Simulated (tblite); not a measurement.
Input of a run (GFN2-xTB geometry optimisation, gas phase (tblite 0.8.0)), started from a force field or distance geometry:
```
{"job": {"kind": "relax", "xc": "GFN2-xTB", "basis": "xTB"}, "charge": -1, "multiplicity": 1}
C     -2.272800    -1.332500     1.051800
C     -1.331700    -1.040600     0.146600
C     -0.942700     0.287000    -0.290100
C     -1.899400     1.252400    -0.473500
P     -1.056300     2.763000    -1.131300
C      0.606200     1.943700    -1.175900
C      0.437100     0.694300    -0.702200
C      1.596200    -0.266400    -0.580000
C      2.072200    -0.453500     0.852200
H     -2.874700    -0.562200     1.546800
H     -2.486400    -2.361300     1.329500
H     -0.765600    -1.873900    -0.269000
H     -2.966300     1.182500    -0.276300
H      1.527200     2.412100    -1.514200
H      1.321500    -1.233000    -1.016300
H      2.434100     0.094500    -1.168500
H      2.373500     0.510000     1.291000
H      1.287800    -0.887200     1.488100
H      2.930200    -1.119600     0.883800
```

Output (eV, eV/Å):
```
step      E/eV     max force
  0    -677.12622    3.189
  1    -677.42860    1.604
  2    -677.56528    1.424
  3    -677.64092    1.075
  4    -677.72183    0.569
  5    -677.72820    0.303
  6    -677.73172    0.172
  7    -677.73860    0.148
  8    -677.74172    0.193
  9    -677.74494    0.162
 10    -677.74687    0.109
 11    -677.74845    0.112
 12    -677.74978    0.091
 13    -677.75108    0.101
 14    -677.75241    0.114
 15    -677.75405    0.144
 16    -677.75622    0.164
 17    -677.75888    0.137
 18    -677.76173    0.153
 19    -677.76442    0.140
 20    -677.76674    0.106
 21    -677.76881    0.099
 22    -677.77060    0.089
 23    -677.77185    0.095
 24    -677.77287    0.100
 25    -677.77395    0.090
 26    -677.77492    0.066
 27    -677.77565    0.066
 28    -677.77620    0.064
 29    -677.77671    0.054
 30    -677.77726    0.054
 31    -677.77785    0.054
 32    -677.77849    0.062
 33    -677.77920    0.076
 34    -677.78002    0.075
 35    -677.78087    0.073
 36    -677.78168    0.071
 37    -677.78251    0.079
 38    -677.78344    0.077
 39    -677.78445    0.072
 40    -677.78546    0.079
 41    -677.78636    0.079
 42    -677.78719    0.076
 43    -677.78782    0.054
 44    -677.78825    0.042
 45    -677.78853    0.041
 46    -677.78877    0.051
 47    -677.78901    0.049
 48    -677.78924    0.032
 49    -677.78945    0.035
 50    -677.78966    0.044
 51    -677.78987    0.039
 52    -677.79008    0.033
 53    -677.79026    0.032
 54    -677.79043    0.031
 55    -677.79059    0.031
 56    -677.79076    0.038
 57    -677.79094    0.038
 58    -677.79116    0.032
 59    -677.79142    0.036
 60    -677.79170    0.042
 61    -677.79194    0.038
 62    -677.79212    0.038
 63    -677.79230    0.041
 64    -677.79252    0.038
 65    -677.79277    0.043
 66    -677.79307    0.042
 67    -677.79338    0.045
 68    -677.79365    0.054
 69    -677.79382    0.035
 70    -677.79400    0.032
 71    -677.79415    0.034
 72    -677.79433    0.028
 73    -677.79441    0.021
 74    -677.79452    0.022
 75    -677.79458    0.020
 76    -677.79466    0.025
 77    -677.79475    0.027
 78    -677.79487    0.023
 79    -677.79498    0.025
 80    -677.79507    0.021
 81    -677.79513    0.018
 82    -677.79519    0.017
 83    -677.79525    0.016
 84    -677.79530    0.017
 85    -677.79532    0.016
 86    -677.79536    0.014
 87    -677.79541    0.016
 88    -677.79547    0.013
 89    -677.79553    0.016
 90    -677.79557    0.014
 91    -677.79561    0.014
 92    -677.79565    0.014
 93    -677.79570    0.012
 94    -677.79575    0.017
 95    -677.79579    0.018
 96    -677.79583    0.017
 97    -677.79586    0.014
 98    -677.79590    0.011
 99    -677.79592    0.010
100    -677.79594    0.011
101    -677.79596    0.009
```

Task: Summarise the run.

Result: The energy falls by 64.6 kJ/mol over 101 L-BFGS steps, the largest force on an atom goes from 3.19 to 0.009 eV/Å, and the atoms move by 0.277 Å rms after alignment. The bond that changes most is C4–P5 (ends: aromatic CH carbon; phosphorus bonded to 2 C), which shortens by 0.121 Å. Bonds longer at the end by more than 0.005 Å: 5 of 19; shorter: 10. Among the angles that change most is P5–C6–C7, from 106.8° to 113.4°. Among the dihedrals that turn most is C1–C2–C3–C4, from -39° to -5°. The energy never rose by more than 1e-5 eV on the way. The first step brought 45 % of the lowering.

Task: What are the final bond lengths?

Result: C1=C2 1.338 Å, C2–C3 1.433 Å, C3–C4 1.397 Å, C4–P5 1.730 Å, P5–C6 1.752 Å, C6–C7 1.373 Å, C7–C8 1.502 Å, C8–C9 1.531 Å, C3–C7 1.422 Å, C1–H10 1.077 Å, C1–H11 1.081 Å, C2–H12 1.088 Å, C4–H13 1.080 Å, C6–H14 1.083 Å, C8–H15 1.096 Å, C8–H16 1.095 Å, C9–H17 1.089 Å, C9–H18 1.088 Å, C9–H19 1.093 Å. Numbering counts from 1 in the input's order; the species is `c1[p-]cc(c1CC)C=C`.

The run took 0.83 s wall on an Intel Xeon Platinum 8488C with one thread (shared host).

Its GFN2-xTB frequencies are all real (lowest 63 cm⁻¹). 3 starts were optimised and ended at 0.00, 0.00 and 2.36 kcal/mol (GFN2-xTB); the lowest of these is shown.

One conformer stands for the species.

These are computed values.
